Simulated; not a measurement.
Reaction (formal exchange of groups at the Al–F bond): `[F][Al]([F])[SH]` + `BCOC(F)F` → `BC[O][Al]([F])[SH]` + `FC(F)F`

Gas-phase electronic energies from the program, PBE0-D4/def2-TZVP geometries. CCSD(T)/CBS adds triple-zeta CCSD(T) − MP2 to the extrapolated MP2 energy (def2 sets, frozen cores). This one scheme is used for every species. DFT in def2-TZVPP. Each species was taken in one conformer, which may not be the lowest.

| level | ΔE (kJ/mol) |
| --- | --- |
| PBE0-D4 | 51.6 |
| PBE | 52.3 |
| CCSD(T)/def2-TZVPP | 55.9 |
| HF/CBS(def2) | 52.0 |

Q: What does CCSD(T)/CBS give? (An estimate is asked.)

A: Computed: +60.0 kJ/mol. The listed levels differ from it by -8.4, -7.7, -4.1, -8.0 kJ/mol.

Largest T1 diagnostic among the species: 0.012.

In def2-TZVPP, CCSD(T) changes the Hartree–Fock value by +5.9 kJ/mol (the triples alone add +0.4 kJ/mol) and MP2 changes it by +7.9 kJ/mol.

CCSD(T)/CBS has its own doubt, a few kJ/mol and more with outer-core shells, so smaller differences from it don't rank the levels.

Wall-clock times of runs on species here: CCSD(T)/def2-TZVPP single point (4 runs), 4.3 s to 4.5 min each. They ran on 2 to 4 threads of Arm Neoverse V1 or Arm Neoverse V2 (where recorded). Some shared hosts; development build.
